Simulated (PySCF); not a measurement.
Ground-state electric properties of a mixed set of molecules.

All values: PBE0/def2-SVPD (PySCF) at GFN2-xTB geometries, gas phase, one conformer each. Core orbitals are frozen in the response; Δα² is half the sum of the squared differences of the principal polarisabilities.

Problem. Rank by HOMO energy, highest first.
A. `C[C@@H]1CC[C@H](O)C1`
B. `CCC(CC)C=O`
C. `C(O)CCC(C)=C`
D. `C/C=C(/C)COC`

Solution. D (-7.02 eV), C (-7.17 eV), B (-7.33 eV), A (-7.58 eV).

Problem. Rank by dipole moment, lowest first.
A. `[CH3:1][CH2:2][C@@H:3]([CH3:4])[C:5]([CH3:6])=[O:7]` with C1–C2–C3–C4 173°, C2–C3–C5–C6 141°
B. `[CH2:1]=[C:2]([CH3:3])[CH2:4][CH2:5][CH2:6][OH:7]` with C1–C2–C4–C5 -116°, C2–C4–C5–C6 175°, C4–C5–C6–O7 176°, C5–C6–O7–H 58°
C. `[CH3:1]/[CH:2]=[C:3](/[CH3:4])[CH2:5][O:6][CH3:7]` with C2–C3–C5–O6 -113°, C3–C5–O6–C7 69°
D. `[CH3:1][CH2:2][CH:3]([CH:4]=[O:5])[CH2:6][CH3:7]` with C1–C2–C3–C4 65°, C2–C3–C4–O5 -119°, C2–C3–C6–C7 175°
E. `[CH3:1][C:2]1([OH:3])[CH2:4][CH2:5][CH2:6][CH2:7]1` with C1–C2–O3–H 176°, C1–C2–C4–C5 147°, C2–C4–C5–C6 -40°, C4–C5–C6–C7 39°, C5–C6–C7–C2 -24°

Solution. B (1.26 D), C (1.43 D), E (1.73 D), A (2.82 D), D (3.00 D).

Problem. Rank by polarisability anisotropy Δα, lowest first.
A. `[CH3:1][CH2:2][C@@H:3]([CH3:4])[C:5]([CH3:6])=[O:7]` with C1–C2–C3–C4 173°, C2–C3–C5–C6 141° (3-methyl-2-pentanone)
B. `[CH2:1]=[C:2]([CH3:3])[CH2:4][CH2:5][CH2:6][OH:7]` with C1–C2–C4–C5 -116°, C2–C4–C5–C6 175°, C4–C5–C6–O7 176°, C5–C6–O7–H 58°
C. `[CH3:1]/[CH:2]=[C:3](/[CH3:4])[CH2:5][O:6][CH3:7]` with C2–C3–C5–O6 -113°, C3–C5–O6–C7 69°
D. `[CH3:1][CH2:2][CH:3]([CH:4]=[O:5])[CH2:6][CH3:7]` with C1–C2–C3–C4 65°, C2–C3–C4–O5 -119°, C2–C3–C6–C7 175° (2-ethylbutanal)

Solution. A (1.22 Å³), D (1.92 Å³), C (3.28 Å³), B (3.65 Å³).

All values together:

```
              SMILES  formula  μ (D)  HOMO (eV)  LUMO (eV)  α (Å³)  Δα (Å³)  electrons  α per electron (Å³)
         CC1(O)CCCC1   C6H12O   1.73      -7.58       0.47   10.89     1.37         56                0.195
          CCC(C=O)CC   C6H12O   3.00      -7.33      -0.74   11.24     1.92         56                0.201
        C/C=C(/C)COC   C6H12O   1.43      -7.02       0.38   11.73     3.28         56                0.209
   CC[C@@H](C)C(C)=O   C6H12O   2.82      -7.17      -0.43   11.17     1.22         56                0.199
          C=C(C)CCCO   C6H12O   1.26      -7.17       0.39   11.78     3.65         56                0.210
C[C@@H]1CC[C@H](O)C1   C6H12O   1.81      -7.58       0.58   10.87     1.27         56                0.194
```

Conformers: `[CH3:1][C:2]1([OH:3])[CH2:4][CH2:5][CH2:6][CH2:7]1` with C1–C2–O3–H 176°, C1–C2–C4–C5 147°, C2–C4–C5–C6 -40°, C4–C5–C6–C7 39°, C5–C6–C7–C2 -24°; `[CH3:1][CH2:2][CH:3]([CH:4]=[O:5])[CH2:6][CH3:7]` with C1–C2–C3–C4 65°, C2–C3–C4–O5 -119°, C2–C3–C6–C7 175°; `[CH3:1]/[CH:2]=[C:3](/[CH3:4])[CH2:5][O:6][CH3:7]` with C2–C3–C5–O6 -113°, C3–C5–O6–C7 69°; `[CH3:1][CH2:2][C@@H:3]([CH3:4])[C:5]([CH3:6])=[O:7]` with C1–C2–C3–C4 173°, C2–C3–C5–C6 141°; `[CH2:1]=[C:2]([CH3:3])[CH2:4][CH2:5][CH2:6][OH:7]` with C1–C2–C4–C5 -116°, C2–C4–C5–C6 175°, C4–C5–C6–O7 176°, C5–C6–O7–H 58°; `[CH3:1][C@@H:2]1[CH2:3][CH2:4][C@H:5]([OH:6])[CH2:7]1` with C4–C5–O6–H -59°, C1–C2–C3–C4 -91°, C2–C3–C4–C5 -41°, C3–C4–C5–O6 160°, C4–C5–C7–C2 -16°.

Cost: 6 timed runs behind this (TDDFT PBE0/def2-SVPD; inputs of 19 atoms) needed 34 to 82 s of wall time each (median 44 s), on one thread of various Arm Neoverse and Intel Xeon processors. The hosts were shared with other jobs, which can slow a run.
